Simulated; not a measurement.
Reaction (ligand exchange at a Mg–N bond): `C[CH2][Mg][NH2]` + H–F → `C[CH2][Mg][F]` + NH₃

Program: an electronic-structure code. Geometries: PBE0-D4/def2-TZVP. ΔE: electronic, gas phase. CCSD(T)/CBS is the MP2 limit (def2-TZVPP, def2-QZVPP) plus CCSD(T) − MP2 in def2-TZVPP, frozen cores. This one scheme is used for every species. For Mg outer-core shells are correlated without core-valence functions, which leaves a few kJ/mol of doubt a bond. Each species was taken in one conformer, which may not be the lowest.

`C[CH2][Mg][NH2]`:

```xyz
11

C     0.783   -1.718   -0.382
C     0.594   -0.662    0.709
Mg   -0.496    1.051    0.186
N    -1.478    2.601   -0.280
H     1.311   -1.318   -1.254
H     1.361   -2.583   -0.035
H    -0.172   -2.106   -0.748
H     1.574   -0.336    1.080
H     0.105   -1.117    1.580
H    -1.105    3.459   -0.659
H    -2.476    2.728   -0.196
```

H–F:

```xyz
2

F     0.429   -0.164    0.023
H    -0.429    0.164   -0.023
```

`C[CH2][Mg][F]`:

```xyz
9

C     0.694    0.822    0.500
C    -0.512    0.276   -0.267
Mg   -0.583   -1.791   -0.547
F    -0.649   -3.534   -0.786
H     1.639    0.586    0.003
H     0.658    1.913    0.605
H     0.759    0.411    1.511
H    -1.439    0.572    0.238
H    -0.566    0.745   -1.257
```

NH₃:

```xyz
4

N     0.182    0.197    0.087
H    -0.619    0.126    0.703
H    -0.173    0.396   -0.840
H     0.610   -0.720    0.050
```

```csv
species,CCSD(T)/CBS(def2) energy (Eh)
`C[CH2][Mg][NH2]`,-334.92798
H–F,-100.39570
`C[CH2][Mg][F]`,-378.86278
NH₃,-56.50880
```

Q: Work out ΔE.

A: ΔE = (-378.86278) + (-56.50880) − (-334.92798) − (-100.39570) = -0.04790 Eh = -1.30 eV.

Largest T1 diagnostic among the species: 0.010.

Leaving LDA and LC-ωPBE aside and taking each functional with its dispersion term where it has one, the values, not all of them listed here, spread over 0.10 eV, from B97M-V to PBE-QIDH. LDA lies +0.09 eV from PBE without D4. At CCSD(T), def2-SVP lies −0.19 eV from the extrapolated value and def2-TZVPP +0.01 eV. In def2-TZVPP, CCSD(T) changes the Hartree–Fock value by +0.13 eV (the triples alone add +0.02 eV) and MP2 changes it by +0.12 eV.

Wall times of runs on species here (2 to 11 atoms): PBE0-D4/def2-TZVPP single point (4 runs), 0.15 to 2.6 s each; CCSD(T)/def2-SVP single point (4 runs), 0.15 to 4.8 s each; B97M-V/def2-TZVPP single point (4 runs), 0.45 to 8 s each; PBE0-D4/def2-TZVP relaxation (4 runs), 0.76 to 17 s each; MP2/def2-QZVPP single point (2 runs), 15 to 17 s each; PBE0-D4/def2-TZVP vibrational analysis (4 runs), 1.2 s to 1.8 min each. They ran on 2 to 4 threads of AMD EPYC 7R13 or Arm Neoverse V2 (where recorded). Some hosts were shared, so the times are rough. The program was a development build.
